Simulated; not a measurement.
C2H9NOSn (`C[N](C)[SnH2][OH]`). The species carries charge 0 and has multiplicity 1. Sn: def2 effective core potential. All single points use the PBE0-D4/def2-TZVP geometry. It is one conformer, not always the lowest.

```xyz
14

C     0.588   -1.610   -0.161
N    -0.080   -0.354    0.071
C    -1.450   -0.350   -0.380
Sn    0.956    1.374    0.030
O    -0.010    2.541    1.282
H     1.617   -1.577    0.205
H     0.618   -1.901   -1.224
H     0.076   -2.419    0.379
H    -1.929    0.606   -0.154
H    -2.023   -1.131    0.140
H    -1.555   -0.538   -1.461
H     2.526    0.996    0.584
H     0.870    2.267   -1.422
H    -0.203    2.095    2.110
```

(1) What is the dipole moment at r2SCAN/def2-TZVPP? (Estimate.)

(2) And with PBE, B3LYP, ωB97M-V? (An estimate is asked.)

(3) Give the Mulliken charges with r2SCAN, ωB97M-V, PBE in def2-TZVPP. (Best estimate.)

## Answers

(1) The program gave: 1.83 D, with components (0.52, -1.72, -0.34) D in this frame, pointing from negative to positive charge.

(2) The program gave: PBE 1.77 D, B3LYP 1.87 D, ωB97M-V 1.87 D.

(3) Computed: 
```json
{"atom": "C1", "r2SCAN": "-0.04", "ωB97M-V": "-0.23", "PBE": "-0.18"}
{"atom": "N2", "r2SCAN": "-0.44", "ωB97M-V": "-0.43", "PBE": "-0.35"}
{"atom": "C3", "r2SCAN": "-0.04", "ωB97M-V": "-0.24", "PBE": "-0.18"}
{"atom": "Sn4", "r2SCAN": "0.90", "ωB97M-V": "0.84", "PBE": "0.83"}
{"atom": "O5", "r2SCAN": "-0.58", "ωB97M-V": "-0.55", "PBE": "-0.52"}
{"atom": "H6", "r2SCAN": "0.05", "ωB97M-V": "0.10", "PBE": "0.08"}
{"atom": "H7", "r2SCAN": "0.04", "ωB97M-V": "0.10", "PBE": "0.07"}
{"atom": "H8", "r2SCAN": "0.04", "ωB97M-V": "0.11", "PBE": "0.08"}
{"atom": "H9", "r2SCAN": "0.06", "ωB97M-V": "0.11", "PBE": "0.09"}
{"atom": "H10", "r2SCAN": "0.04", "ωB97M-V": "0.11", "PBE": "0.08"}
{"atom": "H11", "r2SCAN": "0.04", "ωB97M-V": "0.11", "PBE": "0.08"}
{"atom": "H12", "r2SCAN": "-0.13", "ωB97M-V": "-0.10", "PBE": "-0.13"}
{"atom": "H13", "r2SCAN": "-0.13", "ωB97M-V": "-0.09", "PBE": "-0.13"}
{"atom": "H14", "r2SCAN": "0.19", "ωB97M-V": "0.17", "PBE": "0.17"}
```

B3LYP here is the variant with VWN-RPA as its local correlation; programs differ in this.

Wall-clock times of runs on this molecule (14 atoms): PBE0-D4/def2-TZVPP single point, 3 s; wB97M-V/def2-TZVPP single point, 4.4 s; PBE0-D4/def2-TZVP relaxation, 33 s. They ran on one NVIDIA H100 GPU, with 2 threads of AMD EPYC 7R13. The hosts and some GPUs were shared with other jobs. The program was a development build.
